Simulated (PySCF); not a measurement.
C$_{4}$H$_{12}$F$_{2}$In$_{2}$, singlet, at a GFN2-xTB geometry (such geometries of metal compounds can be far from the true shape) (all electrons, no relativity); HF/3-21G run with PySCF.

The PySCF input:
```python
from pyscf import gto, scf

mol = gto.Mole()
mol.atom = '''
    In    1.79035788    0.02237024    0.00445759
    In   -1.79104064   -0.02226918   -0.00484948
    F    -0.02193029    1.43187492   -0.00111570
    C     2.17217917    0.03597530    2.19858615
    H     1.95626917   -0.96025016    2.57440356
    H     1.48250899    0.76045410    2.62248866
    H     3.20046094    0.31195109    2.41309756
    C     2.17228352    0.01943389   -2.18983327
    H     1.94302895   -0.97601828   -2.55982747
    H     3.20421780    0.28028559   -2.40597769
    H     1.49241008    0.75052734   -2.61828776
    F     0.02157784   -1.43220082    0.00920110
    C    -2.18397956   -0.02045152    2.18739551
    H    -3.20134597   -0.33560686    2.40053689
    H    -2.01096435    0.98841742    2.55161055
    H    -1.46755351   -0.71068089    2.62405194
    C    -2.15680620   -0.03527045   -2.20189864
    H    -1.45667753   -0.75230007   -2.62148869
    H    -1.94713002    0.96368677   -2.57416410
    H    -3.18065827   -0.32060784   -2.42550740
'''
mol.basis = '3-21g'
mol.verbose = 4
mol.build()

mf = scf.RHF(mol)
mf.kernel()
mf.analyze()
```

Q: What does PySCF print? Leave out banner, timings and long lists.

A: 
```
PySCF version 2.14.0

[INPUT] verbose = 4
[INPUT] num. atoms = 20
[INPUT] num. electrons = 152
[INPUT] charge = 0
[INPUT] spin (= nelec alpha-beta = 2S) = 0
[INPUT] symmetry False subgroup None
[INPUT] Mole.unit = angstrom
[INPUT] Symbol           X                Y                Z      unit          X                Y                Z       unit  Magmom
[INPUT]  1 In     1.790357880000   0.022370240000   0.004457590000 AA    3.383286058157   0.042273626941   0.008423624276 Bohr   0.0
[INPUT]  2 In    -1.791040640000  -0.022269180000  -0.004849480000 AA   -3.384576287566  -0.042082651219  -0.009164189047 Bohr   0.0
[INPUT]  3 F     -0.021930290000   1.431874920000  -0.001115700000 AA   -0.041442241932   2.705851443434  -0.002108367437 Bohr   0.0
[INPUT]  4 C      2.172179170000   0.035975300000   2.198586150000 AA    4.104823724785   0.067983464249   4.154725684762 Bohr   0.0
[INPUT]  5 H      1.956269170000  -0.960250160000   2.574403560000 AA    3.696812957230  -1.814609813470   4.864917662505 Bohr   0.0
[INPUT]  6 H      1.482508990000   0.760454100000   2.622488660000 AA    2.801535968306   1.437049979303   4.955785332178 Bohr   0.0
[INPUT]  7 H      3.200460940000   0.311951090000   2.413097560000 AA    6.047994648968   0.589502124360   4.560093500256 Bohr   0.0
[INPUT]  8 C      2.172283520000   0.019433890000  -2.189833270000 AA    4.105020917706   0.036724729635  -4.138185138761 Bohr   0.0
[INPUT]  9 H      1.943028950000  -0.976018280000  -2.559827470000 AA    3.671792567601  -1.844407241769  -4.837372844438 Bohr   0.0
[INPUT] 10 H      3.204217800000   0.280285590000  -2.405977690000 AA    6.055094085456   0.529663001762  -4.546638895914 Bohr   0.0
[INPUT] 11 H      1.492410080000   0.750527340000  -2.618287760000 AA    2.820246316740   1.418291121598  -4.947846781701 Bohr   0.0
[INPUT] 12 F      0.021577840000  -1.432200820000   0.009201100000 AA    0.040776207960  -2.706467305178   0.017387559045 Bohr   0.0
[INPUT] 13 C     -2.183979560000  -0.020451520000   2.187395510000 AA   -4.127123230048  -0.038647771631   4.133578440003 Bohr   0.0
[INPUT] 14 H     -3.201345970000  -0.335606860000   2.400536890000 AA   -6.049667113280  -0.634205050925   4.536357274015 Bohr   0.0
[INPUT] 15 H     -2.010964350000   0.988417420000   2.551610550000 AA   -3.800171867764   1.867838220549   4.821845116051 Bohr   0.0
[INPUT] 16 H     -1.467553510000  -0.710680890000   2.624051940000 AA   -2.773274207044  -1.342992244062   4.958739503234 Bohr   0.0
[INPUT] 17 C     -2.156806200000  -0.035270450000  -2.201898640000 AA   -4.075773021764  -0.066651490790  -4.160985383652 Bohr   0.0
[INPUT] 18 H     -1.456677530000  -0.752300070000  -2.621488690000 AA   -2.752721583508  -1.421641095791  -4.953895662745 Bohr   0.0
[INPUT] 19 H     -1.947130020000   0.963686770000  -2.574164100000 AA   -3.679542466719   1.821104065167  -4.864465148688 Bohr   0.0
[INPUT] 20 H     -3.180658270000  -0.320607840000  -2.425507400000 AA   -6.010573026133  -0.605861010988  -4.583544699106 Bohr   0.0

nuclear repulsion = 1559.5454645627
number of shells = 80
number of NR pGTOs = 288
number of NR cGTOs = 140
basis = 3-21g
ecp = {}

******** <class 'pyscf.scf.hf.RHF'> ********
method = RHF
initial guess = minao
damping factor = 0
level_shift factor = 0
DIIS = <class 'pyscf.scf.diis.CDIIS'>
diis_start_cycle = 1
diis_space = 8
diis_damp = 0
SCF conv_tol = 1e-09
SCF conv_tol_grad = None
SCF max_cycles = 50
direct_scf = True
direct_scf_tol = 1e-13
Set gradient conv threshold to 3.16228e-05
Initial guess from minao.
init E= -11760.6492973591
  HOMO = -0.303088914998986  LUMO = -0.0497537035016609  gap/eV = 6.89360
cycle= 1 E= -11784.8610445842  delta_E= -24.2  |g|= 0.842  |ddm|= 3.59
  HOMO = -0.329913104558819  LUMO = 0.0805387715350546  gap/eV = 11.16896
cycle= 2 E= -11784.9864343724  delta_E= -0.125  |g|= 0.529  |ddm|= 1.19
  HOMO = -0.353036274492184  LUMO = 0.0859691693061087  gap/eV = 11.94595
cycle= 3 E= -11785.026668491  delta_E= -0.0402  |g|= 0.0552  |ddm|= 0.406
  HOMO = -0.361302289207092  LUMO = 0.0863863968525434  gap/eV = 12.18223
cycle= 4 E= -11785.0285001305  delta_E= -0.00183  |g|= 0.00758  |ddm|= 0.143
  HOMO = -0.361146080558716  LUMO = 0.0867225050945918  gap/eV = 12.18712
cycle= 5 E= -11785.0285440567  delta_E= -4.39e-05  |g|= 0.00229  |ddm|= 0.0207
  HOMO = -0.361185208737907  LUMO = 0.0866951895423172  gap/eV = 12.18745
cycle= 6 E= -11785.0285466932  delta_E= -2.64e-06  |g|= 0.000753  |ddm|= 0.00432
  HOMO = -0.361397497217942  LUMO = 0.0866173916919111  gap/eV = 12.19111
cycle= 7 E= -11785.0285469987  delta_E= -3.06e-07  |g|= 0.000187  |ddm|= 0.00141
  HOMO = -0.361396818818255  LUMO = 0.0866131135730278  gap/eV = 12.19097
cycle= 8 E= -11785.0285470174  delta_E= -1.87e-08  |g|= 1.24e-05  |ddm|= 0.000397
  HOMO = -0.361396919079427  LUMO = 0.0866119359720338  gap/eV = 12.19094
cycle= 9 E= -11785.0285470175  delta_E= -8.73e-11  |g|= 3.55e-06  |ddm|= 2.98e-05
  HOMO = -0.361397191051072  LUMO = 0.0866117942464065  gap/eV = 12.19095
Extra cycle  E= -11785.0285470175  delta_E=    0  |g|= 1.97e-06  |ddm|= 6.13e-06
converged SCF energy = -11785.0285470175
**** SCF Summaries ****
Total Energy =                      -11785.028547017536766
Nuclear Repulsion Energy =            1559.545464562700090
One-electron Energy =               -19393.293172364647035
Two-electron Energy =                 6048.719160784411542
Two-electron Coulomb Energy =         6401.363884629665336
DFT Exchange-Correlation Energy =     -352.644723845253793
HOMO-LUMO gap [eV] =                    12.190945439358195
**** MO energy ****
MO #1   energy= -991.708492528352  occ= 2
MO #2   energy= -991.708444342775  occ= 2
MO #3   energy= -148.675179799866  occ= 2
MO #4   energy= -148.675136300794  occ= 2
MO #5   energy= -138.107141793759  occ= 2
MO #6   energy= -138.107071448048  occ= 2
MO #7   energy= -138.107043172991  occ= 2
MO #8   energy= -138.106975241718  occ= 2
MO #9   energy= -138.105942629257  occ= 2
MO #10  energy= -138.105895781862  occ= 2
MO #11  energy= -29.5541817217716  occ= 2
MO #12  energy= -29.5541331953099  occ= 2
MO #13  energy= -26.0397016767269  occ= 2
MO #14  energy= -26.0390205860119  occ= 2
MO #15  energy= -25.0955743359456  occ= 2
MO #16  energy= -25.095523132557   occ= 2
MO #17  energy= -25.0948503373698  occ= 2
MO #18  energy= -25.0947959298129  occ= 2
MO #19  energy= -25.0902820305024  occ= 2
MO #20  energy= -25.0902364154687  occ= 2
MO #21  energy= -17.4979223317618  occ= 2
MO #22  energy= -17.4978755600568  occ= 2
MO #23  energy= -17.4978277160111  occ= 2
MO #24  energy= -17.4976631474801  occ= 2
MO #25  energy= -17.4940339490294  occ= 2
MO #26  energy= -17.4939857665624  occ= 2
MO #27  energy= -17.4935846448043  occ= 2
MO #28  energy= -17.4935147648459  occ= 2
MO #29  energy= -17.4929793311744  occ= 2
MO #30  energy= -17.4928481945174  occ= 2
MO #31  energy= -11.1468886220584  occ= 2
MO #32  energy= -11.1468129219915  occ= 2
MO #33  energy= -11.1466684400532  occ= 2
MO #34  energy= -11.1465922898008  occ= 2
MO #35  energy= -4.99281042120829  occ= 2
MO #36  energy= -4.99275961211654  occ= 2
MO #37  energy= -3.46383656574612  occ= 2
MO #38  energy= -3.46378586575901  occ= 2
MO #39  energy= -3.46248396480247  occ= 2
MO #40  energy= -3.46242352268568  occ= 2
MO #41  energy= -3.45583936374187  occ= 2
MO #42  energy= -3.45579303048028  occ= 2
MO #43  energy= -1.43054012679624  occ= 2
MO #44  energy= -1.42468512053215  occ= 2
MO #45  energy= -1.09415136013399  occ= 2
MO #46  energy= -1.09334925057407  occ= 2
MO #47  energy= -1.09283948763744  occ= 2
MO #48  energy= -1.09079836053425  occ= 2
MO #49  energy= -1.0903903229602   occ= 2
MO #50  energy= -1.08787585693227  occ= 2
MO #51  energy= -1.0842842442841   occ= 2
MO #52  energy= -1.08425942349412  occ= 2
MO #53  energy= -1.08401745161971  occ= 2
MO #54  energy= -1.08356647721303  occ= 2
MO #55  energy= -0.910267918143399 occ= 2
MO #56  energy= -0.908404271748385 occ= 2
MO #57  energy= -0.905166677523254 occ= 2
MO #58  energy= -0.904498132193341 occ= 2
MO #59  energy= -0.572525374282562 occ= 2
MO #60  energy= -0.56809686421583  occ= 2
MO #61  energy= -0.551601622685416 occ= 2
MO #62  energy= -0.549965741383759 occ= 2
MO #63  energy= -0.545114269110689 occ= 2
MO #64  energy= -0.543862542886188 occ= 2
MO #65  energy= -0.543638973939263 occ= 2
MO #66  energy= -0.539511902870056 occ= 2
MO #67  energy= -0.539354200606283 occ= 2
MO #68  energy= -0.538846728765162 occ= 2
MO #69  energy= -0.527844481920908 occ= 2
MO #70  energy= -0.516348675939593 occ= 2
MO #71  energy= -0.515094481670534 occ= 2
MO #72  energy= -0.507357036676012 occ= 2
MO #73  energy= -0.4254097809535   occ= 2
MO #74  energy= -0.403839561300081 occ= 2
MO #75  energy= -0.363966716620845 occ= 2
MO #76  energy= -0.361397191051072 occ= 2
MO #77  energy= 0.0866117942464065 occ= 0
MO #78  energy= 0.0890553630091    occ= 0
MO #79  energy= 0.115364906305154  occ= 0
MO #80  energy= 0.128642055217521  occ= 0
MO #81  energy= 0.18132438252892   occ= 0
MO #82  energy= 0.204632233170846  occ= 0
MO #83  energy= 0.228518247700403  occ= 0
MO #84  energy= 0.234972763460108  occ= 0
 ** Mulliken pop on meta-lowdin orthogonal AOs  **
 ** Mulliken pop  **
 ** Mulliken atomic charges  **
charge of    0In =      0.98212
charge of    1In =      0.98196
charge of    2F =     -0.54488
charge of    3C =     -0.52716
charge of    4H =      0.10468
charge of    5H =      0.10847
charge of    6H =      0.09540
charge of    7C =     -0.52717
charge of    8H =      0.10477
charge of    9H =      0.09536
charge of   10H =      0.10838
charge of   11F =     -0.54505
charge of   12C =     -0.52679
charge of   13H =      0.09544
charge of   14H =      0.10438
charge of   15H =      0.10858
charge of   16C =     -0.52693
charge of   17H =      0.10846
charge of   18H =      0.10461
charge of   19H =      0.09539
Dipole moment(X, Y, Z, Debye): -0.00646,  0.00469, -0.01318
```
